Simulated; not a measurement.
Consider the formal exchange of groups at the Se–Al bond: `[AlH2][SeH]` + `CO[SiH](Cl)Cl` → `CO[Si](Cl)(Cl)[SeH]` + `[AlH3]`.

Calculated with an electronic-structure code (gas phase, PBE0-D4/def2-TZVP geometries, no zero-point term in ΔE). CBS: MP2 limit from def2 TZ/QZ plus the TZ coupled-cluster correction, frozen cores. This one scheme is used for every species. For Se outer-core shells are correlated without core-valence functions, which leaves a few kJ/mol of doubt a bond. Scalar relativity is left out up to krypton. One conformer a species, not always the lowest.

```tsv
level	ΔE (kJ/mol)
MP2/def2-TZVPP	75.1
SCS-MP2/def2-TZVPP	77.4
```

Question: What does CCSD(T)/CBS give? (An estimate is asked.)

Answer: Computed: +76.4 kJ/mol. The listed levels differ from it by -1.3, 1.0 kJ/mol.

Largest T1 diagnostic among the species: 0.010.

The D4 term adds −12.0 kJ/mol with B3LYP and −6.5 kJ/mol with PBE0; it sums over pairs of atoms, weighted by their polarisabilities, and B3LYP, whose exchange is more repulsive, gets the larger term. In def2-TZVPP, CCSD(T) changes the Hartree–Fock value by −12.3 kJ/mol (the triples alone add −2.2 kJ/mol) and MP2 changes it by −15.8 kJ/mol.

B3LYP here is the variant with VWN-RPA as its local correlation; programs differ in this.

CCSD(T)/CBS has its own doubt, a few kJ/mol and more with outer-core shells, so smaller differences from it don't rank the levels.

Wall-clock times of runs on species here (4 to 10 atoms): PBE0-D4/def2-TZVPP single point (4 runs), 0.35 to 5.5 s each on 2 to 4 threads, plus one NVIDIA H100 GPU for one of the runs; PBE0-D4/def2-TZVP vibrational analysis (3 runs), 6 s to 2.3 min each on 2 to 4 threads. They ran on AMD EPYC 7R13 or Arm Neoverse V1 (where recorded). Some hosts and some GPUs were shared, so the times are rough. The program was a development build.
